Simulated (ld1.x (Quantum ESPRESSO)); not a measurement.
**Transferability test, TM potential for Ra (Z = 88)**

- Element: radium (Ra)
- Generator: ld1.x (Quantum ESPRESSO) 7.5
- Type: norm-conserving Troullier–Martins (Kleinman–Bylander form)
- Functional: LDA (PZ)
- Relativity: fully relativistic
- Frozen core: [Xe] 4f14 5d10
- Valence charge: 10
- Reference configuration: 6s2 6p6 6d0 7s1.75 7p0 (charge +0.25)
- Partial waves: 6s (bound): rc 2.65 bohr; 6p (bound): rc 2.10 bohr; 6d (bound, empty): rc 4.20 bohr
- Local potential: the d channel
- Core correction: a·sin(br)/r model core, default radius (core density twice the valence density)

Open shells are filled in proportion to 2j + 1 (rel_dist='average').

Occupied shells without a wave of their own: 7s. They enter only through the test configuration that unscreens the potential, and ld1.x also counts them in the model core charge.

Energies are relative to the spin-unpolarised reference configuration 6s2 6p6 6d0 7s1.75 7p0; without spin polarisation the order of configurations can differ from experiment. The d channel is local and has no spin–orbit splitting in the pseudo-atom. The frozen-core shift is the all-electron ΔE with the core orbitals held at their reference shape minus the fully relaxed ΔE.

ld1.x takes every shell without a wave as core, so the model core holds the 7s electrons as well and exchange and correlation see them twice. This cancels in the reference configuration, but the file is broken for other ones, and its errors say nothing about a proper core correction.

```csv
valence configuration,charge,ΔE all-electron (eV),error AE − PS (meV),frozen-core shift (meV)
6s2 6p6 6d0 7s2 7p0,0,-0.989,+129,-0.1
6s2 6p6 6d0 7s1 7p0,+1,4.651,-632,0.0
6s2 6p6 6d0 7s0 7p0,+2,14.991,-2284,+0.5
6s2 6p5 6d0 7s2 7p0,+1,20.400,+316,+12
6s2 6p6 6d0 7s1.5 7p0,+0.5,1.264,-167,0.0
6s2 6p6 6d1 7s1 7p0,0,1.016,-418,+0.1
6s2 6p6 6d0.5 7s1.5 7p0,0,0.008,-144,0.0
```

These tests converged, but a pseudo level misses the all-electron one widely, so the file describes the atom poorly there or has found another state: 6s2 6p6 6d0 7s0 7p0: empty 7s by 2.4 eV. A variational frozen-core shift is positive and of second order in the change. This column holds negative values, so the frozen-core run of ld1.x carries numerical noise or an error of first order here, and the column gives no more than the rough size of the effect.

The potential misses its own reference levels by up to 0.6 eV.

The run behind this took 5.7 s of wall time on one thread (processor not recorded).
